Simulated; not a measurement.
Consider the isomerisation: `[OH][InH][S][SiH2]F` → `[F][In]([SH])[O][SiH3]`.

Computed with an electronic-structure code on PBE0-D4/def2-TZVP structures; ΔE is electronic, products minus reactants. CCSD(T)/CBS is the MP2 limit (def2-TZVPP, def2-QZVPP) plus CCSD(T) − MP2 in def2-TZVPP, frozen cores. DFT in def2-TZVPP. B3LYP here is the variant with VWN-RPA as its local correlation; programs differ in this. Elements past krypton have def2 core potentials. For In outer-core shells are correlated without core-valence functions, which leaves a few kJ/mol of doubt a bond. One conformer a species, not always the lowest. Close contacts that the SMILES don't draw, and that count in the energies: F···In 2.62 Å in `[OH][InH][S][SiH2]F`.

`[OH][InH][S][SiH2]F`:

```xyz
9

O    -0.253   -2.581    0.860
In    0.216   -1.392   -0.643
S    -1.451    0.402   -0.809
Si   -0.072    1.704    0.065
F     1.213    0.768    0.464
H    -1.003   -2.244    1.357
H     1.438   -1.709   -1.769
H     0.462    2.736   -0.852
H    -0.549    2.316    1.325
```

`[F][In]([SH])[O][SiH3]`:

```xyz
9

F     0.920    1.680    1.388
In    0.619    1.074   -0.434
S     1.379    2.345   -2.246
O    -0.340   -0.626   -0.520
Si   -0.966   -1.683    0.562
H     1.890    3.281   -1.425
H    -2.031   -1.046    1.386
H     0.084   -2.204    1.481
H    -1.555   -2.820   -0.192
```

Problem. Is it downhill or uphill in electronic energy at CCSD(T)/CBS, and by how much? (Best estimate.)

Solution. The program gave: Uphill: ΔE = +12.4 kcal/mol.

Problem. What do these levels give: B3LYP-D4, ωB97X-V, B2PLYP, SCS-MP2/def2-QZVPP, HF/CBS(def2), CCSD/CBS(def2)? (Estimate.)

Solution. Computed: B3LYP-D4 10.8, ωB97X-V 11.6, B2PLYP 10.0, SCS-MP2/def2-QZVPP 10.8, HF/CBS(def2) 6.2, CCSD/CBS(def2) 11.8 kcal/mol.

Largest T1 diagnostic among the species: 0.015.

Leaving LDA and LC-ωPBE aside and taking each functional with its dispersion term where it has one, the values, not all of them listed here, spread over 4.1 kcal/mol, from BLYP-D4 to PBE0-D4. LDA lies +4.5 kcal/mol from PBE without D4. At CCSD(T), def2-SVP lies −4.2 kcal/mol from the extrapolated value and def2-TZVPP −1.0 kcal/mol.

Wall-clock times of runs on species here (9 atoms): BLYP-D4/def2-TZVPP single point (2 runs), 2.8 to 4 s each; PBE0-D4/def2-TZVPP single point (2 runs), 5 to 6.5 s each; CCSD(T)/def2-SVP single point (2 runs), 8.5 to 13 s each; wB97X-V/def2-TZVPP single point (2 runs), 11 to 15 s each; PBE0-D4/def2-TZVP relaxation (2 runs), 89 to 94 s each; CCSD(T)/def2-TZVPP single point (2 runs), 4.9 to 7.3 min each. They ran on 4 threads of Arm Neoverse N1 or Arm Neoverse V2. The hosts were shared, and the program was a development build.
